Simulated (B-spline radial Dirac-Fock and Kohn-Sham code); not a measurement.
**What relativity does to the binding energies of Pa³⁷⁺**

System: protactinium as Pa³⁷⁺, configuration [Kr] 4d10 4f8.

Both columns are ΔSCF binding energies of the configuration average from a radial B-spline solver: non-relativistic Hartree-Fock with a point nucleus, and Dirac-Fock with a finite nucleus and the Coulomb interaction alone, averaged over the two j levels with weights 2j+1.

```csv
shell,Hartree-Fock (eV),Dirac-Fock (eV),shift (eV),shift (%)
1s,100150.8,114701.4,+14550.64,+14.53
2s,18579.7,22598.5,+4018.82,+21.63
2p,17988.4,19382.5,+1394.09,+7.75
3s,5699.2,6751.6,+1052.36,+18.46
3p,5413.7,5827.9,+414.20,+7.65
3d,4888.3,4877.0,-11.34,-0.23
4s,2334.3,2653.6,+319.27,+13.68
4p,2200.6,2330.4,+129.77,+5.90
4d,1954.7,1961.4,+6.75,+0.35
4f,1637.1,1615.1,-21.95,-1.34
```

Relativity binds 1s, 2s, 2p, 3s, 3p, 4s, 4p, 4d more strongly, among those listed most of all 2s in relative terms, and 3d, 4f more weakly, because the contracted s and p shells screen the nucleus better.

Values without a named source are computed, but for edge energies of neutral atoms, which are taken from tables.
